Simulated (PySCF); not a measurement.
An unknown is described by computed data only.

Elements present: C, Cl, H and O. Monoisotopic mass: 130.0185 u.

| Item | Value |
| --- | --- |
| Rotational structure | rotational constants A, B, C: 3.588, 1.127, 0.875 GHz [GFN2-xTB] |
| Dipole | 4.30 D [B3LYP/def2-SVPD] |
| Triplet | lowest triplet excitation (Tamm–Dancoff): 3.33 eV [TDA B3LYP/def2-SVPD] |
| UV, first state | lowest singlet excitation: 4.37 eV (284 nm, f = 0.001) [TDDFT B3LYP/def2-SVPD] |
| 1H NMR | chemical shifts (computed TMS as zero) by class: 7.49 (1 H), 2.74 (2 H), 2.65 (2 H), 2.07 (2 H) ppm [GIAO PBE0/pcSseg-1] |
| 13C NMR | chemical shifts (computed TMS as zero) by class: 170.5 (1 C), 166.8 (1 C), 147.2 (1 C), 38.3 (1 C), 35.1 (1 C), 26.8 (1 C) ppm [GIAO PBE0/pcSseg-1] |
| UV, strongest line | among the 8 lowest singlet transitions: S2 at 5.03 eV (246 nm, f = 0.212) [TDDFT B3LYP/def2-SVPD] |

The electronic properties come from PySCF, for the isolated species, density fitting. Levels stand in brackets. Isolated species at its GFN2-xTB geometry (one conformer only). NMR values are class means; diastereotopic atoms form classes of their own.

Problem. Which formula fits the mass and the elements?

Solution. C6H7ClO (calculated 130.0185). No other formula that holds each of these elements comes within 0.0003 u with a fitting electron parity and a possible valence count.

Problem. Give a SMILES that accounts for the data.

Solution. Numbering: `[O:1]=[C:2]([Cl:3])[C:4]1=[CH:5][CH2:6][CH2:7][CH2:8]1`. Its formula, C6H7ClO, gives 3 degrees of unsaturation: 1 ring and 2 π bonds in the structure found. 6 carbons fall into 6 classes; from least to most shielded: acyl halide carbon [C2] (170.5 ppm), alkene CH carbon [C5] (166.8 ppm), fully substituted alkene carbon [C4] (147.2 ppm), allylic carbon [C6] (38.3 ppm), allylic carbon [C8] (35.1 ppm), ring CH2 carbon [C7] (26.8 ppm). Hydrogen classes from least to most shielded: 1 H on an alkene CH carbon, C5 (7.49 ppm), 2 H on an allylic carbon, C6 (2.74 ppm), 2 H on an allylic carbon, C8 (2.65 ppm), 2 H on a ring CH2 carbon, C7 (2.07 ppm). S1 is mainly HOMO−1→LUMO (weight 0.96); the largest Löwdin shares of the orbital it empties are 0.53 on the carbonyl oxygen, 0.32 on the chlorine bonded to C, 0.06 on the acyl halide carbon and 0.04 on the fully substituted alkene carbon, of the orbital it fills 0.24 on the alkene CH carbon, 0.23 on the acyl halide carbon, 0.22 on the carbonyl oxygen and 0.13 on the fully substituted alkene carbon. The optimised geometry has point group C1 and is an asymmetric top. Structure: `O=C(Cl)C1=CCCC1`. Computed isomers that give other values at the same levels: `O=C[C@]12C[C@](Cl)(C1)C2` (lowest singlet excitation: 4.15 eV (299 nm, f = 0.000)); `C=C[C@@H]1C[C@@H]1C(=O)Cl` (13C chemical shifts (computed TMS as zero) by class: 183.2 (1 C), 142.8 (1 C), 124.6 (1 C), 36.3 (1 C), 34.0 (1 C), 23.4 (1 C) ppm); `C=C/C(=C/C)C(=O)Cl` (13C chemical shifts (computed TMS as zero) by class: 180.3 (1 C), 146.5 (1 C), 143.7 (1 C), 142.7 (1 C), 128.0 (1 C), 18.7 (1 C) ppm). The assignments are read from this structure; whether some other isomer fits the data as well wasn't checked.

Wall-clock times with 15 atoms in the input: PBE0/pcSseg-1 NMR shielding (3 runs), 16 to 42 s each; TDDFT B3LYP/def2-SVPD (2 runs), 43 to 93 s each. They ran on one thread of various Arm Neoverse processors (where recorded). Each time covers all that its run computed. Some hosts were shared with other jobs, which can slow a run.
